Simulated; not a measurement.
The numbers below are computed, except where a source is named.
All-electron atom: Hs IV in [Rn] 5f14 6d3 7s1 6f1 (not the ground configuration).

Level of theory: scalar-relativistic Kohn-Sham, BLYP, spin-polarised, spherical densities, finite nucleus; open shells are filled with parallel spins first (spin-orbit coupling, left out, can overturn this in heavy ions); Fermi nuclear charge, rms radius 5.97 fm (estimated from 0.836 A^(1/3) + 0.57 fm) (a radial shooting solver on a logarithmic mesh with Libxc functionals).

Energy parts (hartree):
| part | energy |
|---|---|
| total | -42523.8131 |
| kinetic | 54615.9499 |
| electron-nucleus | -111693.6357 |
| Hartree | 15190.4989 |
| exchange-correlation | -636.6262 |

Orbitals (lengths in bohr, moments of r in powers of bohr):
[
 {"orbital": "1s up", "occ.": "1", "eigenvalue (hartree)": "-6400.807", "<1/r>": "170.6", "<r>": "0.01051"},
 {"orbital": "1s down", "occ.": "1", "eigenvalue (hartree)": "-6400.806", "<1/r>": "170.6", "<r>": "0.01051"},
 {"orbital": "2s up", "occ.": "1", "eigenvalue (hartree)": "-1280.988", "<1/r>": "40.31", "<r>": "0.04408"},
 {"orbital": "2s down", "occ.": "1", "eigenvalue (hartree)": "-1280.983", "<1/r>": "40.31", "<r>": "0.04408"},
 {"orbital": "2p up", "occ.": "3", "eigenvalue (hartree)": "-987.3993", "<1/r>": "29.84", "<r>": "0.04358"},
 {"orbital": "2p down", "occ.": "3", "eigenvalue (hartree)": "-987.3954", "<1/r>": "29.84", "<r>": "0.04358"},
 {"orbital": "3s up", "occ.": "1", "eigenvalue (hartree)": "-340.5808", "<1/r>": "14.50", "<r>": "0.1147"},
 {"orbital": "3s down", "occ.": "1", "eigenvalue (hartree)": "-340.5788", "<1/r>": "14.50", "<r>": "0.1147"},
 {"orbital": "3p up", "occ.": "3", "eigenvalue (hartree)": "-261.7890", "<1/r>": "11.65", "<r>": "0.1231"},
 {"orbital": "3p down", "occ.": "3", "eigenvalue (hartree)": "-261.7870", "<1/r>": "11.65", "<r>": "0.1231"},
 {"orbital": "3d up", "occ.": "5", "eigenvalue (hartree)": "-210.0987", "<1/r>": "10.56", "<r>": "0.1133"},
 {"orbital": "3d down", "occ.": "5", "eigenvalue (hartree)": "-210.0955", "<1/r>": "10.56", "<r>": "0.1133"},
 {"orbital": "4s up", "occ.": "1", "eigenvalue (hartree)": "-96.01080", "<1/r>": "6.352", "<r>": "0.2449"},
 {"orbital": "4s down", "occ.": "1", "eigenvalue (hartree)": "-96.00694", "<1/r>": "6.352", "<r>": "0.2449"},
 {"orbital": "4p up", "occ.": "3", "eigenvalue (hartree)": "-70.47132", "<1/r>": "5.268", "<r>": "0.2720"},
 {"orbital": "4p down", "occ.": "3", "eigenvalue (hartree)": "-70.46775", "<1/r>": "5.268", "<r>": "0.2720"},
 {"orbital": "4d up", "occ.": "5", "eigenvalue (hartree)": "-50.78304", "<1/r>": "4.727", "<r>": "0.2808"},
 {"orbital": "4d down", "occ.": "5", "eigenvalue (hartree)": "-50.77885", "<1/r>": "4.727", "<r>": "0.2808"},
 {"orbital": "4f up", "occ.": "7", "eigenvalue (hartree)": "-31.94007", "<1/r>": "4.376", "<r>": "0.2679"},
 {"orbital": "4f down", "occ.": "7", "eigenvalue (hartree)": "-31.93599", "<1/r>": "4.376", "<r>": "0.2679"},
 {"orbital": "5s up", "occ.": "1", "eigenvalue (hartree)": "-24.81712", "<1/r>": "2.991", "<r>": "0.4873"},
 {"orbital": "5s down", "occ.": "1", "eigenvalue (hartree)": "-24.80801", "<1/r>": "2.991", "<r>": "0.4873"},
 {"orbital": "5p up", "occ.": "3", "eigenvalue (hartree)": "-16.41507", "<1/r>": "2.478", "<r>": "0.5600"},
 {"orbital": "5p down", "occ.": "3", "eigenvalue (hartree)": "-16.40671", "<1/r>": "2.478", "<r>": "0.5600"},
 {"orbital": "5d up", "occ.": "5", "eigenvalue (hartree)": "-9.38735", "<1/r>": "2.104", "<r>": "0.6368"},
 {"orbital": "5d down", "occ.": "5", "eigenvalue (hartree)": "-9.37862", "<1/r>": "2.105", "<r>": "0.6365"},
 {"orbital": "5f up", "occ.": "7", "eigenvalue (hartree)": "-2.94571", "<1/r>": "1.630", "<r>": "0.7996"},
 {"orbital": "5f down", "occ.": "7", "eigenvalue (hartree)": "-2.92769", "<1/r>": "1.636", "<r>": "0.7953"},
 {"orbital": "6s up", "occ.": "1", "eigenvalue (hartree)": "-5.21710", "<1/r>": "1.322", "<r>": "1.023"},
 {"orbital": "6s down", "occ.": "1", "eigenvalue (hartree)": "-5.18189", "<1/r>": "1.329", "<r>": "1.018"},
 {"orbital": "6p up", "occ.": "3", "eigenvalue (hartree)": "-3.08615", "<1/r>": "1.023", "<r>": "1.275"},
 {"orbital": "6p down", "occ.": "3", "eigenvalue (hartree)": "-3.02181", "<1/r>": "1.032", "<r>": "1.266"},
 {"orbital": "6d up", "occ.": "3", "eigenvalue (hartree)": "-1.42925", "<1/r>": "0.7205", "<r>": "1.760"},
 {"orbital": "6d down", "occ.": "0", "eigenvalue (hartree)": "-1.33957", "<1/r>": "0.7233", "<r>": "1.761"},
 {"orbital": "6f up", "occ.": "1", "eigenvalue (hartree)": "-0.47770", "<1/r>": "0.3425", "<r>": "3.563"},
 {"orbital": "7s up", "occ.": "1", "eigenvalue (hartree)": "-1.36933", "<1/r>": "0.5533", "<r>": "2.307"},
 {"orbital": "7s down", "occ.": "0", "eigenvalue (hartree)": "-1.28532", "<1/r>": "0.5445", "<r>": "2.337"}
]

The highest occupied level is 6f up at -12.999 eV. The configuration is held as typed, so some empty levels lie below it. The electron density at the nucleus is 2.822e+07 e/bohr^3 (large components only). Spin moment in Bohr magnetons: 5. The density falls to 0.001 e/bohr^3 at r = 4.35 bohr. The spin density at the nucleus is 1511 e/bohr^3 (1s 4, 2s -6, 3s 3, 4s 5, 5s 0, 6s -113, 7s 1617).

The run behind this took 0.91 s of wall time on one thread of Intel Xeon Platinum 8259CL. The host was shared with other jobs, which can slow a run.
